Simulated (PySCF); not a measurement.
Isomers of C6H10F2, one GFN2-xTB conformer each. Single-point energies are computed at PBE0/pcSseg-1 (PySCF, gas phase, no added dispersion term), electronic only.

```tsv
SMILES	GFN2-xTB relative energy (kcal/mol)
CCC/C(F)=C(/C)F	30.8
C/C=C/[C@H](C)C(F)F	32.6
FC1(F)CCCCC1	0.0
```

Conformers: `[CH3:1][CH2:2][CH2:3]/[C:4]([F:5])=[C:6](/[CH3:7])[F:8]` with C1–C2–C3–C4 -65°, C2–C3–C4–F5 -68°; `[CH3:1]/[CH:2]=[CH:3]/[C@H:4]([CH3:5])[CH:6]([F:7])[F:8]` with C2–C3–C4–C5 -117°, C3–C4–C6–F7 67°; `[F:1][C:2]1([F:3])[CH2:4][CH2:5][CH2:6][CH2:7][CH2:8]1` with F1–C2–C4–C5 69°, C2–C4–C5–C6 56°, C4–C5–C6–C7 -59°, C5–C6–C7–C8 59°.

Problem. What does PBE0/pcSseg-1 give for the same structures?

Solution. 
| SMILES | PBE0/pcSseg-1 E (Eh) | PBE0/pcSseg-1 (kcal/mol) | GFN2-xTB (kcal/mol) | point group |
| --- | --- | --- | --- | --- |
| FC1(F)CCCCC1 | -433.85565 | 0.0 | 0.0 | Cs |
| C/C=C/[C@H](C)C(F)F | -433.81374 | 26.3 | 32.6 | C1 |
| CCC/C(F)=C(/C)F | -433.80528 | 31.6 | 30.8 | C1 |

Both levels put the same isomer lowest; measured from each level's own lowest isomer, the values differ by up to 6.3 kcal/mol (C/C=C/[C@H](C)C(F)F: 32.6 against 26.3). As drawn, the lowest has two fluorines on one carbon, which the highest lacks; the highest has a C=C bond outside aromatic rings, which the lowest lacks.

Problem. Which frontier levels, dipoles and rotational constants go with these structures?

Solution. 
| SMILES | HOMO (eV, PBE0/pcSseg-1) | LUMO (eV) | dipole (D) | A, B, C (MHz) |
| --- | --- | --- | --- | --- |
| FC1(F)CCCCC1 | -8.65 | 1.24 | 2.57 | 3222, 1761, 1516 |
| C/C=C/[C@H](C)C(F)F | -7.42 | 0.29 | 2.49 | 3782, 985.1, 928.0 |
| CCC/C(F)=C(/C)F | -6.79 | 0.71 | 0.18 | 2773, 1397, 1142 |

Time and hardware: 3 timed runs behind this (PBE0/pcSseg-1 NMR shielding; inputs of 18 atoms) took 26 to 46 s of wall time each, on one thread of Arm Neoverse V1 (where recorded). Some hosts were shared with other jobs, which can slow a run.
